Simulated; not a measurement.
The structure below was handed to an optimiser as a first guess. C2H8GaN (intended: SMILES C[NH][GaH][CH3]), all coordinates scaled by 1.20.

```xyz
12

C     -2.6167     0.1711    -0.2553
N     -0.9535     0.3733    -0.5546
Ga     0.5523    -0.0298     0.8667
C      2.8827    -0.0104     0.1266
H     -3.2102    -0.0946    -1.4329
H     -2.9554    -0.6942     0.6734
H     -3.1872     1.3394     0.1262
H     -0.6715     0.5492    -1.7623
H      0.3511    -1.6133     2.0966
H      3.6163     0.1117     1.2436
H      3.1245    -1.1585    -0.4799
H      3.0676     1.0560    -0.6481
```
Charge 0, spin multiplicity 1.

The numbers are results of B3LYP (VWN5)/def2-TZVP, restricted as run, not measurements.

After 18 energy evaluations the energy has fallen by 186.9 kcal/mol and the intended bonds are there. Against the start: Newly counted as bonds: C1–H5 (1.35 → 1.10 Å), C1–H6 (1.31 → 1.09 Å), C1–H7 (1.35 → 1.10 Å), N2–H8 (1.25 → 1.01 Å), Ga3–C4 (2.45 → 1.98 Å), Ga3–H9 (2.02 → 1.57 Å), C4–H10 (1.34 → 1.09 Å), C4–H11 (1.32 → 1.09 Å), and likewise C4–H12 (ending at 1.09 Å). The end point (Cs): minimum.

Final geometry:
Bond lengths (Å): C1–N2 1.453, C1–H5 1.097, C1–H6 1.092, C1–H7 1.097, N2–Ga3 1.833, N2–H8 1.010, Ga3–C4 1.978, Ga3–H9 1.569, C4–H10 1.092, C4–H11 1.092, C4–H12 1.091; angles (°): N2–C1–H5 112.3, N2–C1–H6 109.7, N2–C1–H7 112.4, H5–C1–H6 107.3, H5–C1–H7 107.5, H6–C1–H7 107.3, C1–N2–Ga3 128.3, C1–N2–H8 112.7, Ga3–N2–H8 119.0, N2–Ga3–C4 118.1, N2–Ga3–H9 114.8, C4–Ga3–H9 127.1, Ga3–C4–H10 110.4, Ga3–C4–H11 110.4, Ga3–C4–H12 111.7, H10–C4–H11 107.4, H10–C4–H12 108.5, H11–C4–H12 108.5.

Bonds are judged by distance (1.2 times the sum of covalent radii, 1.32 for bridging hydrogen, 1.5 where pieces are held stiffly; atoms across a flat four-ring of two O, N, S or halogen bridges, and doubly bridged s-block atoms, are not joined).
